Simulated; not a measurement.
The gradient vanishes at this geometry of [IF2]+.

```xyz
3

I      0.0000     0.0000     0.0000
F      0.0000     0.0000     1.9367
F      0.0000     0.0000    -1.9367
```
Charge +1, spin multiplicity 1.

**Question.** Is this stationary point a minimum or a saddle point for PBE/def2-TZVP with def2 ECPs, restricted? Give the evidence from the Hessian.

**Answer.** First-order saddle, 223i cm⁻¹. Vibrational wavenumbers (cm⁻¹): 223i, 219, 564, 573. The two bends (223i and 219) would be degenerate in a cylindrically symmetric electronic state: the restricted singlet solution breaks that symmetry, and the count of one imaginary mode belongs to this solution (the triplet was not calculated). The lowest imaginary mode moves mainly F2, F3. Stepping along it and relaxing lowers the energy by 1.75 eV: the bonds are kept, in a shape that is bent, 97° (that point against this one: F–I 1.86 against 1.94 Å; sorted bond angles differing by up to 83°), and the point group is then C2v (minimum).
